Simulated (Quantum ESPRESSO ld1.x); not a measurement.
All-electron atom: Zn+ in [Ar] 3d10 4s1.

Calculated with ld1.x of Quantum ESPRESSO 7.5: scalar-relativistic Kohn-Sham, BLYP, spin-unpolarised, spherical densities, point nucleus.

Energy parts (eV):
total: -48872.4
kinetic: 49653.4
electron-nucleus: -117481.0
Hartree: 20905.5
exchange-correlation: -1950.3

Orbitals (lengths in bohr, moments of r in powers of bohr):
| orbital | occ. | eigenvalue (eV) | <1/r> | <r^2> |
|---|---|---|---|---|
| 1s | 2 | -9538.20 | 30.23 | 0.003405 |
| 2s | 2 | -1168.10 | 6.586 | 0.06037 |
| 2p | 6 | -1014.05 | 6.463 | 0.04819 |
| 3s | 2 | -138.683 | 2.089 | 0.5368 |
| 3p | 6 | -92.9556 | 1.934 | 0.6022 |
| 3d | 10 | -19.7299 | 1.518 | 1.082 |
| 4s | 1 | -14.1271 | 0.5407 | 6.633 |

The highest occupied level is 4s at -14.127 eV. The density falls to 0.001 e/bohr^3 at r = 3.63 bohr.

Time and hardware: the run behind this needed 0.7 s of wall time on one thread (processor not recorded).
